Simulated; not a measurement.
Isoelectronic series with 4 electrons, all held in the configuration [He] 2s2, which need not be the ground one along the series. Calculated with a radial shooting solver on a logarithmic mesh with Libxc functionals: non-relativistic Kohn-Sham, TPSS, spin-polarised, spherical densities, point nucleus; meta-GGA in the generalised Kohn-Sham scheme. Total energies (hartree) and mean radii <r> (bohr):

ion     E (hartree)       2s       1s
Cf94+   -11852.4321  0.06217  0.01538
Es95+   -12097.1160  0.06153  0.01522
Fm96+   -12344.2998  0.06091  0.01507
Md97+   -12593.9837  0.06030  0.01492
No98+   -12846.1676  0.05970  0.01477
Lr99+   -13100.8514  0.05911  0.01463
Rf100+  -13358.0353  0.05853  0.01449
Db101+  -13617.7192  0.05797  0.01435
Sg102+  -13879.9030  0.05741  0.01421
Bh103+  -14144.5869  0.05687  0.01408
Hs104+  -14411.7708  0.05633  0.01395
Mt105+  -14681.4547  0.05581  0.01382
Ds106+  -14953.6385  0.05529  0.01369
Rg107+  -15228.3224  0.05479  0.01357
Cn108+  -15505.5063  0.05429  0.01345

Time and hardware: 15 timed runs behind this needed 0.04 to 0.14 s of wall time each (median 0.04 s), on one thread (processor not recorded).
